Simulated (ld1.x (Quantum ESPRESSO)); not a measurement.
## What one change does to a pseudopotential (uranium (U), TM)

```json
{
 "Element": "uranium",
 "Generator": "ld1.x (Quantum ESPRESSO) 7.5",
 "Type": "norm-conserving Troullier–Martins (Kleinman–Bylander form)",
 "Functional": "PBE",
 "Relativity": "fully relativistic",
 "Frozen core": "[Xe] 4f14 5d10 6s2",
 "Valence charge": "12",
 "Reference configuration": "5f3 6p6 6d2 7s1 7p0",
 "Partial waves": "6p (bound): rc 2.55 bohr; 6d (bound): rc 2.95 bohr; 5f (bound): rc 1.25 bohr; 7s (bound): rc 2.80 bohr",
 "Local potential": "the s channel",
 "Core correction": "none"
}
```

Open shells are filled in proportion to 2j + 1 (rel_dist='average').

Change: wave 6d (bound): rc 2.95 bohr becomes 6d (bound): rc 4.42 bohr.

Cutoffs: the cutoffs (Ry, on a coarse ladder) from which the occupation-weighted sum of valence levels, in a spherical-Bessel basis at the reference potential, stays within 10 and 1 mRy of its value at 400 Ry; they do not see the model core or the augmentation charge, which bear on the density cutoff. Errors are all-electron minus pseudo energies relative to the spin-unpolarised reference configuration.

What does the change do?

Of the 7 tests that both files solve, the error grows in 2 and shrinks in 2 by more than 15 % and 0.3 meV (median size 122.3 → 152.1 meV); neither file shows a bound ghost.

```csv
quantity,base,changed
bound ghosts,none,none
"error for 5f3 6p6 6d1 7s2 7p0, meV [ΔE -1.97 eV]",-4.6,+0.1
"error for 5f3 6p6 6d1 7s1 7p0, meV [ΔE 4.75 eV]",+3.3,+7.3
"error for 5f3 6p6 6d1 7s0 7p0, meV [ΔE 16.80 eV]",-2.9,+0.1
"error for 5f3 6p6 6d1 7s1 7p1, meV [ΔE 1.16 eV]",-258,-252
"error for 5f3 6p6 6d1 7s0 7p1, meV [ΔE 8.65 eV]",-435,-429
"error for 5f4 6p6 6d0 7s2 7p0, meV [ΔE -1.92 eV]",-122,-152
"error for 5f2 6p6 6d2 7s2 7p0, meV [ΔE -0.01 eV]",-173,-188
```

Time and hardware: of two timed runs behind this, the shorter needed 3.7 s of wall time and the longer 3.9 s, on one thread (processor not recorded).
